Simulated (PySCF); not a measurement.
Species: Cu(py)(OtBu), C9H14CuNO (singlet state).
Structure used (PBE0-D3(BJ)/def2-SVP), in Å, numbered top down from 1:
```xyz
26
C9H14CuNO angstrom
Cu     0.313    0.625    0.065
N      0.436    0.623    1.954
C      0.030   -0.444    2.662
C      0.110   -0.495    4.047
C      0.631    0.600    4.733
C      1.051    1.707    4.000
C      0.937    1.679    2.616
H     -0.371   -1.282    2.087
H     -0.233   -1.386    4.575
H      0.708    0.590    5.823
H      1.466    2.589    4.489
H      1.256    2.527    2.006
O      0.250    0.733   -1.720
C     -0.301   -0.241   -2.535
C     -1.781   -0.461   -2.192
C     -0.182    0.250   -3.983
C      0.458   -1.566   -2.382
H     -2.274   -1.190   -2.857
H     -1.869   -0.827   -1.154
H     -2.319    0.497   -2.256
H     -0.711    1.210   -4.088
H     -0.600   -0.467   -4.708
H      0.877    0.423   -4.225
H      0.361   -1.930   -1.344
H      1.528   -1.401   -2.581
H      0.089   -2.355   -3.060
```

Method used: PySCF 2.14.0, density-fitted response routines, TDDFT CAM-B3LYP/def2-SVPD, vertical, gas phase, core orbitals frozen in the response.

Transition dipole moments from the ground state, in atomic units and in the frame of the coordinates above (overall signs are arbitrary), for the states with f of 0.002 or more among the lowest 15:

| state | E (hartree) | μx | μy | μz |
| --- | --- | --- | --- | --- |
| S2 | 0.1308 | -0.116 | -0.089 | -1.067 |
| S6 | 0.1692 | 0.253 | -0.129 | -0.013 |
| S9 | 0.1830 | -0.009 | 0.028 | -0.262 |
| S13 | 0.1973 | 0.061 | 0.064 | 0.485 |
| S14 | 0.1993 | 0.104 | 0.273 | -0.270 |
| S15 | 0.2034 | -0.226 | -0.465 | -0.272 |

(1) What oscillator strength does each state have?

(2) What angle do the transition dipoles of S2 and S15 make?

(3) What peak molar absorption coefficient would the strongest computed level give as a lone Gaussian band 0.5 eV wide at half height?

## Answers

(1) f = (2/3) ΔE |μ|² with ΔE in hartree (27.2114 eV).

```
state  |μ|² (au)  |μ| (D)      f
   S2      1.160     2.74  0.101
   S6      0.081     0.72  0.009
   S9      0.070     0.67  0.008
  S13      0.243     1.25  0.032
  S14      0.158     1.01  0.021
  S15      0.341     1.49  0.046
```

(2) |cos θ| = |μa·μb| / (|μa| |μb|) = 0.57, so θ ≈ 55° (taken between 0 and 90°, since the signs are arbitrary).

(3) ε(max) = 2.175×10⁸ f / FWHM, with the width in cm⁻¹. S2: 2.175×10⁸ × 0.1012 / 4033 ≈ 5500 L mol⁻¹ cm⁻¹.

Hardware: AMD EPYC 9R45, 2 threads (shared host). Cost: 1.8 min wall, 4.1 min CPU (grids of density and orbitals included), 3.5 GiB resident at most.
